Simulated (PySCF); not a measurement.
Isomers of C2H5B. Gas-phase values, no solvent. One relaxed conformer stands for each flexible species; it need not be the lowest. Strings in code marks are SMILES.

The S1 excitation (TDA) from two functionals at the same geometries (B3LYP-D3(BJ)/def2-TZVP), both in PySCF: PBE-D3(BJ)/def2-TZVP and B3LYP-D3(BJ)/def2-TZVP. B3LYP has the VWN-RPA correlation part, as in Gaussian. Excitations are Tamm–Dancoff values on a coarser integration grid. The basis has no diffuse functions, so Rydberg states are missing or too high.

```json
[
 {"species": "`B=CC`", "PBE-D3(BJ)/def2-TZVP (eV)": "2.87"},
 {"species": "`BC=C`", "PBE-D3(BJ)/def2-TZVP (eV)": "4.73"},
 {"species": "`B1CC1`", "PBE-D3(BJ)/def2-TZVP (eV)": "4.01"}
]
```

Problem. What does B3LYP-D3(BJ)/def2-TZVP give for each?

Solution. 
- `B=CC`: 2.90
- `BC=C`: 5.28
- `B1CC1`: 4.16
Over these rows, drawn at random from the members with no instability flagged (it was tested for open shells, ions and some series alone), PBE minus B3LYP-D3(BJ): mean -0.24 eV, from -0.54 eV to -0.03 eV.
